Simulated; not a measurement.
Ho2+, 65 electrons, occupied as [Xe] 4f11 (the NIST ground configuration).

Method: scalar-relativistic Kohn-Sham, PBEsol, spin-unpolarised, spherical densities, finite nucleus; Fermi nuclear charge, rms radius 5.2022 fm; computed with a radial shooting solver on a logarithmic mesh with Libxc functionals.

Energy parts (hartree):
part                       energy
total                 -12610.4003
kinetic                13634.2987
electron-nucleus      -30872.3453
Hartree                 4893.4802
exchange-correlation    -265.8338

Orbitals (lengths in bohr, moments of r in powers of bohr; <r^-3> diverges for s and p1/2; r(max) is where P^2 peaks; r(90%) holds 90 % of the orbital's charge):
orbital  occ.  eigenvalue (hartree)  <r^-3>  r(90%)      <r>   r(max)
1s          2             -2038.834       -  0.0376  0.02075  0.01312
2s          2             -341.4858       -   0.136  0.08812  0.07464
2p          6             -302.6655   13540   0.127  0.07808  0.06061
3s          2             -76.66036       -   0.337   0.2300   0.2113
3p          6             -64.79399    2899   0.342   0.2289   0.2078
3d         10             -49.71859   386.5   0.323   0.2079   0.1696
4s          2             -15.54617       -   0.746   0.5190   0.4838
4p          6             -11.64033   652.4   0.801   0.5503   0.5055
4d         10              -6.36234   72.86   0.898   0.5968   0.5230
5s          2              -2.37749       -    1.84    1.275    1.135
5p          6              -1.47418   81.79    2.22    1.509    1.299
4f         11              -0.63607   9.793    1.48   0.8420   0.5237

The highest occupied level is 4f at -17.308 eV. The density falls to 0.001 e/bohr^3 at r = 3.36 bohr. The electron density at the nucleus is 8.461e+05 e/bohr^3 (large components only). Summed over all electrons, <r^2> = 37.67 bohr^2, which gives a Langevin (diamagnetic) susceptibility term of -29.8 x 10^-6 cm^3/mol.

Time and hardware: the run behind this took 0.14 s of wall time on one thread (processor not recorded).
